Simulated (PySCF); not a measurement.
## (H2In-mu-NMe2)2: computed shieldings and shifts

(H2In-mu-NMe2)2, C4H16In2N2.

Bonds: In1-N4, In1-N10, N4-C5, N4-C6, N4-In7, In7-N10, N10-C11, N10-C12. In1 carries H2, H3; C5 carries H13, H14, H15; C6 carries H16, H17, H18; In7 carries H8, H9; C11 carries H19, H20, H21; C12 carries H22, H23, H24.

GIAO calculations in PySCF 2.14 on the PBE0-D3(BJ)/def2-SVP structure: isolated species, scalar relativity only through the core potential, equivalent atoms averaged; basis pcSseg-1 (def2-TZVP on In).

(1) Give the isotropic shieldings (ppm) with PBE0, wB97X-D.

(2) And the chemical shifts, against references computed in the same way?

(3) Which part of the shielding of N4/N10 depends on the functional?

Answers

(1) 
```csv
atoms,environment,PBE0,wB97X-D
N4/N10,"nitrogen bonded to 2 C, 2 In",224.4,229.0
C5/C6/C11/C12,"carbon bonded to N, 3 H",135.0,135.4
H2/H3/H8/H9,hydrogen on a In bonded to 2 N,26.28,26.49
H13/H14/H15/H16/H17/H18/H19/H20/H21/H22/H23/H24,hydrogen on a carbon bonded to N,28.60,28.74
HOMO–LUMO gap (eV),–,6.38,9.72
```

(2) 
```
                                          atoms  nucleus, reference  PBE0  wB97X-D
                                         N4/N10            15N, NH3  41.3     34.9
                                  C5/C6/C11/C12            13C, TMS  49.4     49.2
                                    H2/H3/H8/H9             1H, TMS  4.99     4.89
H13/H14/H15/H16/H17/H18/H19/H20/H21/H22/H23/H24             1H, TMS  2.67     2.64
```

(3) Diamagnetic: PBE0 319, wB97X-D 318 ppm; paramagnetic: PBE0 -95, wB97X-D -89 ppm. The diamagnetic part, set mainly by inner electrons, hardly moves; the paramagnetic part goes with low-lying magnetically allowed excitations and carries the spread.

In is described by an effective core potential, so it has no shielding of its own here; spin–orbit effects on the atoms bonded to it, which can be large, are absent, and the values of these neighbours are rough. Experimental scales use liquid or dissolved standards, which lie at an offset from isolated NH3 (liquid NH3: subtract about 20 ppm).

Wall-clock times with 24 atoms in the input: PBE0/pcSseg-1 In:def2-TZVP NMR shielding, 1.7 min; wB97X-D/pcSseg-1 In:def2-TZVP NMR shielding, 1.8 min. They ran on one thread of Arm Neoverse V1. Each time covers all that its run computed. The hosts were shared with other jobs.
